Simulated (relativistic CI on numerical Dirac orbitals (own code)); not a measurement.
# One change at a time: Pu69+

Base calculation: Dirac-Coulomb-Breit CI, separate exchange-only KLI orbitals for each configuration, model QED (radiative potential, 1s self-energy scaled to tabulated hydrogen-like ionisation energies), unscaled Slater integrals.

Configurations in the expansion (outside the closed core [Ne]): 3s²3p⁶3d⁷, 3s²3p⁵3d⁸, 3s²3p⁴3d⁹, 3s3p⁶3d⁸, 3p⁶3d⁹, 3s3p⁵3d⁹, 3s²3p⁶3d⁶4s, 3s²3p⁶3d⁶4p, 3s²3p⁴3d⁸4s, 3s²3p⁶3d⁶4d, 3s²3p⁵3d⁷4s, 3s²3p⁴3d⁸4p, 3s²3p⁶3d⁶4f, 3s²3p⁴3d⁸4d, 3s²3p⁵3d⁷4p, 3s3p⁵3d⁸4s, 3s²3p⁶3d⁵4s², 3s3p⁵3d⁸4p, 3s²3p⁵3d⁷4d, 3s²3p⁶3d⁵4s4p, 3s²3p⁵3d⁷4f, 3s3p⁶3d⁷4s, 3s3p⁵3d⁸4d, 3s²3p⁶3d⁶5s, 3s²3p⁶3d⁵4s4d, 3p⁶3d⁸4s, 3s²3p⁵3d⁶4s², 3s²3p⁶3d⁶5p, 3s3p⁶3d⁷4p, 3s²3p⁶3d⁶5d, 3p⁶3d⁸4p, 3s²3p⁶3d⁶5f, 3s3p⁶3d⁶4s², 3s²3p⁵3d⁷5s. Levels of other configurations are missing.

Variants: (1) QED terms removed. Shifts of the energy above 3s²3p⁶3d⁷ ⁴F9/2, in eV, for the lowest level and the first level of each name with at least 55 % of one term (blank where a level changes its place among those of its configuration and J or its character, or is not in the variant):

| Level | Base | Δ(1) |
| --- | --- | --- |
| 3s²3p⁶3d⁷ ⁴F9/2 | 0.000 | 0.000 |
| 3s²3p⁶3d⁷ ⁴F7/2 | 211.239 | -0.496 |
| 3s²3p⁶3d⁷ ²H11/2 | 229.852 | -0.495 |
| 3s²3p⁶3d⁷ ²F7/2 | 241.722 | -0.494 |
| 3s²3p⁶3d⁷ ²F5/2 | 246.801 | -0.489 |
| 3s²3p⁶3d⁷ ²D3/2 | 273.660 | -0.487 |
| 3s²3p⁶3d⁷ ⁴F5/2 | 431.456 | -0.989 |
| 3s²3p⁶3d⁷ ²H9/2 | 442.354 | -0.990 |
| 3s²3p⁵3d⁸ ⁴G°11/2 | 686.653 | +2.007 |
| 3s²3p⁵3d⁸ ²D°5/2 | 703.039 | +2.013 |
| 3s²3p⁵3d⁸ ⁴F°9/2 | 712.276 | +2.013 |
| 3s²3p⁵3d⁸ ²P°1/2 | 729.813 | +2.012 |
| 3s²3p⁵3d⁸ ²P°3/2 | 750.565 | +2.021 |
| 3s²3p⁵3d⁸ ⁴G°9/2 | 908.255 | +1.518 |

At this charge energies of transitions that change n are usually good to better than 1 %, and those within a shell (Δn = 0) to a few per cent.

Ionisation energy from one configuration of each of the two ions, the ground ones as tabulated or assumed: base 8359.15 eV. The NIST ASD value (theoretical) is 8360 ± 50 eV.

LS names give the leading component of a level, which can be under half, so a name can repeat, a term be missing and a line seem to break the LS rules.

Timing: of two timed runs behind this, the shorter took 8.3 s of wall time and the longer 10 s, on one thread (processor not recorded).
